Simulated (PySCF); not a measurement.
PySCF 2.14.0 with density-fitted response routines calculation with coordinates at the GFN2-xTB level and shielding tensors at PBE0/pcSseg-1 (GIAO); no solvent, equivalent nuclei averaged, one conformer, relativity neglected.

Shifts are taken against calculated references (same method and geometry level): 1H and 13C vs TMS. Shifts are as computed. Against solution values, carbons near 30 ppm lie about +3 ppm off and those near 130 ppm about +5 ppm; carbons on Cl a further +6 ppm. Of 1211 compounds with measured shifts, 218 miss one by over three times the rms of a fit or turn the order of signals round; such compounds aren't used in these exercises. Carbons bonded to Cl come out too deshielded.

Task: Order these molecules by the shift of their most shielded carbon-bound hydrogen, lowest δ first.
A. C#C[SiH2]C(=O)C(F)(F)F
B. O=C(CC(Cl)(Cl)Cl)[SiH2]CCl
C. C#CC(=C)c1ccoc1
D. Fc1cccpc1

Result: A (2.28 ppm, hydrogen on a terminal alkyne carbon), C (2.65 ppm, hydrogen on a terminal alkyne carbon), B (3.22 ppm, hydrogen on an sp3 CH2 bonded to Cl and Si), D (7.47 ppm, hydrogen on an aromatic CH).

Task: Order these molecules by the shift of their most deshielded carbon-bound hydrogen, lowest δ first.
A. C#C[SiH2]C(=O)C(F)(F)F
B. Fc1cccpc1
C. C#CC(=C)c1ccoc1
D. O=C(CC(Cl)(Cl)Cl)[SiH2]CCl

Result: A (2.28 ppm, hydrogen on a terminal alkyne carbon), D (4.36 ppm, hydrogen on an sp3 CH2 α to a carbonyl), C (7.88 ppm, hydrogen on an aromatic CH next to the ring oxygen), B (8.93 ppm, hydrogen on an aromatic CH).

Task: How many 13C and 1H signals does each give (equivalence by symmetry and fast rotation, but not about amide C–N or C=N bonds)? `O=c1c(F)c(OC(F)F)c1=O`, `N#C[Si](C#N)(C#N)C#N`, `C#C[SiH2]C(=O)C(F)(F)F`, `C#CC(=C)c1ccoc1`, `Fc1cccpc1`, `O=C(CC(Cl)(Cl)Cl)[SiH2]CCl`

Result: O=c1c(F)c(OC(F)F)c1=O: 5 C, 1 H; N#C[Si](C#N)(C#N)C#N: 1 C, 0 H; C#C[SiH2]C(=O)C(F)(F)F: 4 C, 2 H; C#CC(=C)c1ccoc1: 8 C, 6 H; Fc1cccpc1: 5 C, 4 H; O=C(CC(Cl)(Cl)Cl)[SiH2]CCl: 4 C, 3 H.

Timing: 6 timed runs behind this (PBE0/pcSseg-1 NMR shielding; inputs of 9 to 16 atoms) took 16 s to 2.1 min of wall time each (median 50 s), on one thread of various Arm Neoverse and Intel Xeon processors (where recorded). Some hosts were shared with other jobs.
